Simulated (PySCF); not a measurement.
The aim was a calculation of CH₂AlNO, singlet, geometry from GFN2-xTB (such geometries of metal compounds can be far from the true shape) with PySCF with BLYP/6-31G, TDA.

Input for PySCF:
```python
from pyscf import gto, scf, dft, tdscf

mol = gto.M(
    atom='''
Al   -0.74414629   -1.47988252    0.47371477
H    -0.06779334   -2.36682938    1.52742583
H    -2.07655989   -1.89764237   -0.16235581
N     0.02782690    0.05533932   -0.01771428
C     0.54569867    1.08523005   -0.34738535
O     1.04365934    2.07552363   -0.66438125
''',
    basis='sto-3g',
    verbose=4,
)

mf = dft.RKS(mol)
mf.xc = 'blyp'
mf.kernel()
td = mf.TDA()
td.nstates = 5
td.kernel()
td.analyze()
```

It wrote (shortened):

```
PySCF version 2.14.0

[INPUT] verbose = 4
[INPUT] num. atoms = 6
[INPUT] num. electrons = 36
[INPUT] charge = 0
[INPUT] spin (= nelec alpha-beta = 2S) = 0
[INPUT] symmetry False subgroup None
[INPUT] Mole.unit = angstrom
[INPUT] Symbol           X                Y                Z      unit          X                Y                Z       unit  Magmom
[...]
nuclear repulsion = 122.238016145701
number of shells = 16
number of NR pGTOs = 78
number of NR cGTOs = 26
basis = sto-3g
ecp = {}

******** <class 'pyscf.dft.rks.RKS'> ********
method = RKS
initial guess = minao
damping factor = 0
level_shift factor = 0
DIIS = <class 'pyscf.scf.diis.CDIIS'>
diis_start_cycle = 1
diis_space = 8
diis_damp = 0
SCF conv_tol = 1e-09
SCF conv_tol_grad = None
SCF max_cycles = 50
direct_scf = True
direct_scf_tol = 1e-13
XC library pyscf.dft.libxc version 7.1.2
    S. Lehtola, C. Steigemann, M. J. T. Oliveira, and M. A. L. Marques,  SoftwareX 7, 1–5 (2018)
XC functionals = blyp
    A. D. Becke,  Phys. Rev. A 38, 3098 (1988)
    C. Lee, W. Yang, and R. G. Parr,  Phys. Rev. B 37, 785 (1988)
    B. Miehlich, A. Savin, H. Stoll, and H. Preuss,  Chem. Phys. Lett. 157, 200 (1989)
radial grids:
    Treutler-Ahlrichs [JCP 102, 346 (1995); DOI:10.1063/1.469408] (M4) radial grids

becke partition: Becke, JCP 88, 2547 (1988); DOI:10.1063/1.454033
pruning grids: <function nwchem_prune>
grids dens level: 3
symmetrized grids: False
atomic radii adjust function: <function treutler_atomic_radii_adjust>
small_rho_cutoff = 0
Set gradient conv threshold to 3.16228e-05
Initial guess from minao.
tot grids = 80904
init E= -406.922971638493
[...]
cycle= 1 E= -406.287542459524  delta_E= 0.635  |g|= 0.796  |ddm|= 3.62
[...]
cycle= 2 E= -405.891476529241  delta_E= 0.396  |g|= 1.39  |ddm|= 2.57
[...]
cycle= 3 E= -406.457759535237  delta_E= -0.566  |g|= 0.228  |ddm|= 1.79
[...]
cycle= 4 E= -406.462853987338  delta_E= -0.00509  |g|= 0.205  |ddm|= 0.469
[...]
cycle= 5 E= -406.474016102045  delta_E= -0.0112  |g|= 0.017  |ddm|= 0.212
[...]
cycle= 6 E= -406.474162614703  delta_E= -0.000147  |g|= 0.00236  |ddm|= 0.0388
[...]
cycle= 7 E= -406.474163982926  delta_E= -1.37e-06  |g|= 0.00072  |ddm|= 0.00317
[...]
cycle= 8 E= -406.474164193914  delta_E= -2.11e-07  |g|= 0.000115  |ddm|= 0.00136
[...]
cycle= 9 E= -406.474164197821  delta_E= -3.91e-09  |g|= 4.25e-06  |ddm|= 0.000134
[...]
cycle= 10 E= -406.474164197826  delta_E= -5.68e-12  |g|= 4.5e-07  |ddm|= 5.44e-06
[...]
Extra cycle  E= -406.474164197826  delta_E= 9.09e-13  |g|= 1.43e-06  |ddm|= 1.95e-06
converged SCF energy = -406.474164197826

******** <class 'pyscf.tdscf.rks.TDA'> for <class 'pyscf.dft.rks.RKS'> ********
nstates = 5 singlet
deg_eia_thresh = 1.000e-03
wfnsym = None
conv_tol = 1e-05
eigh lindep = 1e-12
eigh level_shift = 0
eigh max_cycle = 100

Excitation energies (eV)
[5.4509161  6.80063732 7.74149535 8.23772364 8.73538231]

** Singlet excitation energies and oscillator strengths **
Excited State   1:      5.45092 eV    227.46 nm  f=0.0000
      18 -> 19        0.70680
Excited State   2:      6.80064 eV    182.31 nm  f=0.1842
      17 -> 19        0.65394
      18 -> 20        0.25110
Excited State   3:      7.74150 eV    160.16 nm  f=0.0000
      16 -> 19        0.70546
Excited State   4:      8.23772 eV    150.51 nm  f=0.0000
      17 -> 20       -0.66657
      18 -> 22        0.23307
Excited State   5:      8.73538 eV    141.93 nm  f=0.0075
      16 -> 21       -0.11168
      18 -> 21       -0.69460

** Transition electric dipole moments (AU) **
state          X           Y           Z        Dip. S.      Osc.
  1         0.0000      0.0000     -0.0000      0.0000      0.0000
  2        -0.4542     -0.9032      0.2891      1.1056      0.1842
  3        -0.0000     -0.0000      0.0000      0.0000      0.0000
  4         0.0000      0.0000     -0.0000      0.0000      0.0000
  5        -0.1407      0.0329     -0.1184      0.0349      0.0075

** Transition velocity dipole moments (imaginary part, AU) **
state          X           Y           Z        Dip. S.      Osc.
  1        -0.0000      0.0000     -0.0000      0.0000      0.0000
  2        -0.0085     -0.0169      0.0054      0.0004      0.0010
  3         0.0000     -0.0000      0.0000      0.0000      0.0000
  4         0.0000      0.0000     -0.0000      0.0000      0.0000
  5        -0.0695      0.0162     -0.0585      0.0085      0.0177

** Transition magnetic dipole moments (imaginary part, AU) **
state          X           Y           Z
  1        -0.1976     -0.3930      0.1258
  2        -0.0000     -0.0000      0.0000
  3         0.3880      0.7715     -0.2470
  4        -0.0228     -0.0453      0.0145
  5        -0.0268      0.0260      0.0391
```

Problem. Why isn't this the intended calculation, and what should change?

Solution. A minimal basis was used for excited states. The run ends without an error and gives excitation energies of 5.45, 6.80, 7.74, 8.24, 8.74 eV, where the correct input gives 4.28, 5.42, 5.65, 6.63, 7.06 eV. Mend: 6-31G.
```diff
 ''',
-    basis='sto-3g',
+    basis='6-31g',
 )
```
